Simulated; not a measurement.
## Energy profile

The step: CH₅B ([BH2][CH3]) + H₂O + HF → BH₂F ([BH2][F]) + CH₄ + H₂O; bonds formed: B1–F6, C2–H7, H5–O8; bonds broken: B1–C2, H5–F6, H7–O8 (atoms numbered as in the saddle structure below).

```
atom    x (Å)    y (Å)    z (Å)
  B1  -1.0558  -0.0416   0.1624
  C2   0.2327  -1.1022  -0.3208
  H3  -1.2771   0.7818  -0.7084
  H4  -1.9668  -0.8007   0.3659
  H5   0.5145   1.3457   0.9230
  F6  -0.7192   0.6673   1.4130
  H7   0.7397   0.2534  -0.1728
  O8   1.2264   1.2885   0.1980
  H9  -0.3251  -1.5970  -1.1168
 H10   1.2264  -0.9597  -0.7879
 H11   0.4045  -1.7942   0.5036
 H12   0.9999   1.9586  -0.4591
```

Electronic energies by CCSD(T) at an estimated basis limit (MP2 extrapolated from triple and quadruple zeta, plus CCSD(T) − MP2 in triple zeta), on PBE0-D4/def2-TZVP structures; CH8BFO, closed shell; no counterpoise correction. Computed with an electronic-structure code (basis: def2-TZVPP and def2-QZVPP); correlated methods freeze the cores. Extrapolation: Hartree–Fock as exp(−7.88 √X), correlation as X^−2.97.

Problem. Give the profile in eV, counted from the separated reactants. (Judge from chemistry; the value comes from the calculation.)

Solution. By the calculation:
```csv
point,eV
"separated: CH5B (linked as [BH2][CH3]; B1, C2, H3, H4, H9, H10, H11; singlet) + HF (H5, F6; singlet) + H2O (H7, O8, H12; singlet)",0.000
start structure,-0.612
saddle,0.193
end structure,-1.638
"separated: BH2F (linked as [BH2][F]; B1, H3, H4, F6; singlet) + CH4 (C2, H7, H9, H10, H11; singlet) + H2O (H5, O8, H12; singlet)",-1.475
```

No T1 diagnostic of these runs exceeds 0.014.

For scale, one of the runs: CCSD(T)/def2-TZVPP, 236 basis functions, launched by `dft run in.yaml --threads 4 --pin off --events-out ev --progress --plain --max-ram 9574MiB`. The run took 100 s on 4 CPU threads of an Arm Neoverse V2 (shared host), with 4.7 GiB of host memory at its peak.
